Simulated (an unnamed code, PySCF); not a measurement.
PySCF was given this input:
```python
from pyscf import gto, scf, cc

mol = gto.Mole()
mol.atom = '''
    C    -1.30702117    2.58946059   -0.62232149
    N    -0.16451886    1.76225083   -0.39113517
    Si   -0.10548757    0.30923329    0.38340390
    N    -0.99601558   -1.05656584   -0.31869501
    C    -2.35525750   -0.76248162   -0.61805728
    C    -0.83689422   -2.37345290    0.22083121
    N     1.52116406   -0.35079623    0.46263738
    C     2.11288223   -0.70990260   -0.78781431
    C     2.40573983    0.44570890    1.24339969
    H    -2.13612046    2.45612031    0.09509102
    H    -1.73885068    2.44004872   -1.63031022
    H    -1.00586104    3.64909908   -0.56871364
    H    -0.46828551    0.18627253    1.85463305
    H    -3.00640858   -0.76954348    0.27983775
    H    -2.77455775   -1.49044332   -1.33046460
    H    -2.40596600    0.22855170   -1.05343091
    H    -1.45931649   -2.54699354    1.11954290
    H     0.20603715   -2.51336613    0.49137583
    H    -1.12336539   -3.13334325   -0.52546730
    H     2.99875200   -1.34825391   -0.62534354
    H     1.38168260   -1.25869417   -1.37443241
    H     2.43737977    0.16788816   -1.37041558
    H     1.92162609    0.68574514    2.18629658
    H     2.66708294    1.39517453    0.74813262
    H     3.34189526   -0.09774427    1.45013616
'''
mol.basis = 'sto-3g'
mol.charge = -1
mol.verbose = 4
mol.build()

mf = scf.RHF(mol)
mf.kernel()

mycc = cc.CCSD(mf, frozen=13)
mycc.kernel()
et = mycc.ccsd_t()
print('E(CCSD(T)) = %.10f' % (mycc.e_tot + et))
```

**Question.** Convert this to an input for the unnamed code.

**Answer.** One answer among several that fit: 
Unnamed-code input:
```yaml
crystal:
  periodic: [false, false, false]
  atoms:
    - {symbol: C, position_ang: [-1.30702117, 2.58946059, -0.62232149]}
    - {symbol: N, position_ang: [-0.16451886, 1.76225083, -0.39113517]}
    - {symbol: Si, position_ang: [-0.10548757, 0.30923329, 0.38340390]}
    - {symbol: N, position_ang: [-0.99601558, -1.05656584, -0.31869501]}
    - {symbol: C, position_ang: [-2.35525750, -0.76248162, -0.61805728]}
    - {symbol: C, position_ang: [-0.83689422, -2.37345290, 0.22083121]}
    - {symbol: N, position_ang: [1.52116406, -0.35079623, 0.46263738]}
    - {symbol: C, position_ang: [2.11288223, -0.70990260, -0.78781431]}
    - {symbol: C, position_ang: [2.40573983, 0.44570890, 1.24339969]}
    - {symbol: H, position_ang: [-2.13612046, 2.45612031, 0.09509102]}
    - {symbol: H, position_ang: [-1.73885068, 2.44004872, -1.63031022]}
    - {symbol: H, position_ang: [-1.00586104, 3.64909908, -0.56871364]}
    - {symbol: H, position_ang: [-0.46828551, 0.18627253, 1.85463305]}
    - {symbol: H, position_ang: [-3.00640858, -0.76954348, 0.27983775]}
    - {symbol: H, position_ang: [-2.77455775, -1.49044332, -1.33046460]}
    - {symbol: H, position_ang: [-2.40596600, 0.22855170, -1.05343091]}
    - {symbol: H, position_ang: [-1.45931649, -2.54699354, 1.11954290]}
    - {symbol: H, position_ang: [0.20603715, -2.51336613, 0.49137583]}
    - {symbol: H, position_ang: [-1.12336539, -3.13334325, -0.52546730]}
    - {symbol: H, position_ang: [2.99875200, -1.34825391, -0.62534354]}
    - {symbol: H, position_ang: [1.38168260, -1.25869417, -1.37443241]}
    - {symbol: H, position_ang: [2.43737977, 0.16788816, -1.37041558]}
    - {symbol: H, position_ang: [1.92162609, 0.68574514, 2.18629658]}
    - {symbol: H, position_ang: [2.66708294, 1.39517453, 0.74813262]}
    - {symbol: H, position_ang: [3.34189526, -0.09774427, 1.45013616]}
basis:
  gaussian:
    orbitals: STO-3G
total_charge: -1
magnetization: {spin_polarized: false}
correlation: {method: ccsd_t, electrons: outside_noble_gas}
accuracy: high
```

Both were run: PySCF gave -643.561507 Eh and the unnamed code -643.561506 Eh, 0.000 mEh apart.
